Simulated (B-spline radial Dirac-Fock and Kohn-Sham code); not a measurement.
**Pu⁵⁵⁺: scattering cross sections and density moments**

System: the Pu⁵⁵⁺ ion, configuration 1s2 2s2 2p6 3s2 3p6 3d10 4s2 4p6 4d3.

Input file task.json (cfg lists n, l and occupation; rrms is the nuclear radius in fm):

```json
{"items": [{
  "Z": 94,
  "q": 55,
  "cfg": [[1, 0, 2], [2, 0, 2], [2, 1, 6], [3, 0, 2], [3, 1, 6], [3, 2, 10], [4, 0, 2], [4, 1, 6], [4, 2, 3]],
  "A": 244,
  "rrms": 5.8948,
  "do": ["scatter"],
  "s": [0.0, 0.03, 0.04, 0.05, 0.06, 0.07, 0.09, 0.11, 0.14, 0.18, 0.22, 0.27, 0.33, 0.41, 0.51, 0.64, 0.79, 0.98, 1.22, 1.51, 1.87, 2.32, 2.88],
  "pz": [0, 0.1, 0.14, 0.19, 0.25, 0.35, 0.47, 0.65, 0.88, 1.2, 1.6, 2.2, 3.1, 4.2, 5.7, 7.8, 11.0, 14.0, 20.0, 27.0, 37.0],
  "hv_scatter": [1000, 8047.8, 10000, 17479.3, 100000, 200000, 500000, 1000000]
}]}
```

Launch: `python xray_run.py task.json out`

Level of theory: Dirac-Fock densities; a radial atomic solver.

* Sum of ⟨r⟩: 6.151 bohr
* Sum of ⟨r²⟩: 1.509 bohr²
* Sum of ⟨1/r⟩: 707.55 per bohr
* Langevin diamagnetic susceptibility: -1.20 × 10⁻⁶ cm³/mol
* Lamb shielding (α²/3)Σ⟨1/r⟩: 12560 ppm

Coherent scattering is the Thomson cross section weighted by f₀², without anomalous dispersion; incoherent scattering is Klein-Nishina weighted by S. The Lamb formula is the non-relativistic shielding expression. Electron correlation is left out. A dash stands where the photon energy is too low for the approximation behind that column; near and below the binding energies the other columns are rough too.

```
hν (keV)  coherent (b)  incoherent (b)  incoherent per electron (b)
       1          1010               –                            –
  8.0478         902.9               –                            –
      10         852.9               –                            –
 17.4793         647.4           3.999                        0.103
     100         79.10           12.85                        0.330
     200         25.07           13.10                        0.336
     500         4.851           10.56                        0.271
    1000         1.302           8.014                        0.205
```

Incoherent scattering overtakes coherent scattering between 200 and 500 keV.

Values without a named source are computed, but for edge energies of neutral atoms, which are taken from tables.
